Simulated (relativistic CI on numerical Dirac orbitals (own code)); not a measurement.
Calculated at this level of theory: Dirac-Coulomb-Breit CI, separate exchange-only KLI orbitals for each configuration, model QED, unscaled Slater integrals (own radial code, finite nucleus).

CI space (outside the closed core [Kr] 4d10): 4f14 5s2, 4f14 5s 5p, 4f14 5s 5d, 4f14 5s 5f, 4f13 5s2 5p, 4f14 5p 5d, 4f14 5s 5g, 4f13 5s2 5d, 4f14 5s 6s, 4f14 5p 5g, 4f14 5s 6p, 4f14 5d 5f, 4f13 5s2 5f, 4f13 5s2 6s, 4f14 5s 6d, 4f13 5s2 6p, 4f14 5p2, 4f13 5p3, 4f13 5p2 5d, 4f14 5d2, 4f13 5p 5d2, 4f13 5d3, 4f14 5f2, 4f13 5p 5f2, 4f13 5d 5f2, 4f14 5p 5f, 4f13 5p2 5f, 4f13 5p 5d 5f, 4f14 5g2, 4f13 5p 5g2, 4f13 5d 5g2, 4f14 5d 5g, 4f13 5p 5d 5g, 4f13 5d2 5g. Double excitations out of closed p, d and f shells are left out; levels of such configurations are missing from the list, as are those of other unlisted configurations, and high levels can miss mixing partners. These lack a partner that the ground configuration has and come out too high: 4f13 5s2 6s, 4f13 5s2 6p, 4f13 5s2 5f.

At this charge energies of transitions that change n are usually good to better than 1 %, and those within a shell (Δn = 0) to a few per cent.

Outline of the computed level scheme of Th XXIX. Lowest level of each configuration: 4f14 5s2 1S_0 at 0.000 eV; 4f14 5s 5p 3P°_0 at 56.082 eV; 4f14 5p2 3P_0 at 127.880 eV; 4f13 5s2 5p 3D_3 at 176.907 eV; 4f14 5s 5d 3D_1 at 221.442 eV; 4f14 5p 5d 3F°_2 at 281.523 eV; 4f13 5s2 5d 3P°_2 at 341.567 eV.

Some strong electric-dipole decays among the lowest 45 levels: 4f14 5p 5d 3D°_1 → 4f14 5p2 3P_0 (8.9e+11 s⁻¹); 4f14 5s 5d 3D_2 → 4f14 5s 5p 3P°_1 (7.5e+11 s⁻¹); 4f13 5s2 5d 3H°_5 → 4f13 5s2 5p 3G_4 (7.3e+11 s⁻¹); 4f13 5s2 5d 3P°_2 → 4f13 5s2 5p 3D_3 (7.2e+11 s⁻¹); 4f13 5s2 5d 3H°_4 → 4f13 5s2 5p 3G_3 (7.1e+11 s⁻¹); 4f14 5p2 1S_0 → 4f14 5s 5p 1P°_1 (5.8e+11 s⁻¹); 4f14 5p2 3P_2 → 4f14 5s 5p 1P°_1 (5.5e+11 s⁻¹); 4f13 5s2 5d 3F°_3 → 4f13 5s2 5p 3D_3 (5.5e+11 s⁻¹).

LS names give the leading component of a level, which can be under half, so a name can repeat, a term be missing and a line seem to break the LS rules.

Time and hardware: the calculation behind this needed 8.3 s (wall time) on one thread of AMD EPYC 9B45 (Zen 5). The host was shared, so the time is rough.
